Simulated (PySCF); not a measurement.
A survey of 29Si NMR shifts

[PySCF: GFN2-xTB geometry; σ from GIAO-PBE0/pcSseg-1; a single conformation; isolated molecule; relativity neglected; rapidly exchanging positions averaged]

Shieldings were converted by a linear fit to measured shifts: 29Si: δ = 279.94 − 0.822σ (rms 8.9 ppm, 72 shifts, 25.8 ppm with the 6 outliers that the fit left out vs TMS, solution or neat liquid). Occasional misses reach two or three times the rms, and more in compound classes unlike the fitted ones.

Give the 29Si shifts of `O[SiH2]/C=C\CF`, `N[SiH2][SiH2]N1CC[C@@H](F)C1`, `O[SiH2]/C=C/CF`, `C#C/C=C\O[SiH3]`, `CN[Si@@H](N)O[Si](C)(C)C`, `[SiH3]/C(=C\S[SiH2]Cl)C(Cl)(Cl)Cl`, `C=CN(CC)[Si@@](N)(F)[SiH3]`, `C[C@]1(C[SiH2]F)CN[SiH2]N1`, `C[C@@H]1N[SiH2]N(C)[SiH2][C@@H]1F`, `CCC(F)(F)[Si@@H]1C[SiH2][SiH2]1`, `N[Si@@H]([SiH3])N1CC[C@@H](F)C1`.

Results:


```csv
compound,environment,δ (ppm)
O[SiH2]/C=C\CF,"silicon bonded to C, O, 2 H",-34.6
[NH2:1][SiH2:2][SiH2:3][N:4]1[CH2:5][CH2:6][C@@H:7]([F:8])[CH2:9]1,"Si3: silicon bonded to N, Si, 2 H",-41.4
[NH2:1][SiH2:2][SiH2:3][N:4]1[CH2:5][CH2:6][C@@H:7]([F:8])[CH2:9]1,"Si2: silicon bonded to N, Si, 2 H",-55.9
O[SiH2]/C=C/CF,"silicon bonded to C, O, 2 H",-30.0
C#C/C=C\O[SiH3],"silicon bonded to O, 3 H",-36.9
[CH3:1][NH:2][Si@@H:3]([NH2:4])[O:5][Si:6]([CH3:7])([CH3:8])[CH3:9],"Si6: silicon bonded to 3 C, O",-3.1
[CH3:1][NH:2][Si@@H:3]([NH2:4])[O:5][Si:6]([CH3:7])([CH3:8])[CH3:9],"Si3: silicon bonded to 2 N, O, H",-45.7
[SiH3:1]/[C:2](=[CH:3]\[S:4][SiH2:5][Cl:6])[C:7]([Cl:8])([Cl:9])[Cl:10],"Si5: silicon bonded to Cl, S, 2 H",-11.0
[SiH3:1]/[C:2](=[CH:3]\[S:4][SiH2:5][Cl:6])[C:7]([Cl:8])([Cl:9])[Cl:10],"Si1: silicon bonded to C, 3 H",-71.0
[CH2:1]=[CH:2][N:3]([CH2:4][CH3:5])[Si@@:6]([NH2:7])([F:8])[SiH3:9],"Si6: silicon bonded to F, 2 N, Si",-19.6
[CH2:1]=[CH:2][N:3]([CH2:4][CH3:5])[Si@@:6]([NH2:7])([F:8])[SiH3:9],"Si9: silicon bonded to Si, 3 H",-113.4
[CH3:1][C@:2]1([CH2:3][SiH2:4][F:5])[CH2:6][NH:7][SiH2:8][NH:9]1,"Si4: silicon bonded to C, F, 2 H",0.5
[CH3:1][C@:2]1([CH2:3][SiH2:4][F:5])[CH2:6][NH:7][SiH2:8][NH:9]1,"Si8: silicon bonded to 2 N, 2 H, in a 5-membered ring",-26.9
[CH3:1][C@@H:2]1[NH:3][SiH2:4][N:5]([CH3:6])[SiH2:7][C@@H:8]1[F:9],"Si7: silicon bonded to C, N, 2 H, in a 6-membered ring",-31.3
[CH3:1][C@@H:2]1[NH:3][SiH2:4][N:5]([CH3:6])[SiH2:7][C@@H:8]1[F:9],"Si4: silicon bonded to 2 N, 2 H, in a 6-membered ring",-35.2
[CH3:1][CH2:2][C:3]([F:4])([F:5])[Si@@H:6]1[CH2:7][SiH2:8][SiH2:9]1,"Si6: silicon bonded to 2 C, Si, H, in a 4-membered ring",-19.7
[CH3:1][CH2:2][C:3]([F:4])([F:5])[Si@@H:6]1[CH2:7][SiH2:8][SiH2:9]1,"Si8: silicon bonded to C, Si, 2 H, in a 4-membered ring",-54.8
[CH3:1][CH2:2][C:3]([F:4])([F:5])[Si@@H:6]1[CH2:7][SiH2:8][SiH2:9]1,"Si9: silicon bonded to 2 Si, 2 H, in a 4-membered ring",-69.9
[NH2:1][Si@@H:2]([SiH3:3])[N:4]1[CH2:5][CH2:6][C@@H:7]([F:8])[CH2:9]1,"Si2: silicon bonded to 2 N, Si, H",-26.5
[NH2:1][Si@@H:2]([SiH3:3])[N:4]1[CH2:5][CH2:6][C@@H:7]([F:8])[CH2:9]1,"Si3: silicon bonded to Si, 3 H",-117.4
```

Cost: 11 timed runs behind this (PBE0/pcSseg-1 NMR shielding; inputs of 12 to 25 atoms) took 12 s to 2.1 min of wall time each (median 88 s), on one thread of various Arm Neoverse and Intel Xeon processors (where recorded). Some hosts were shared with other jobs, which can slow a run.
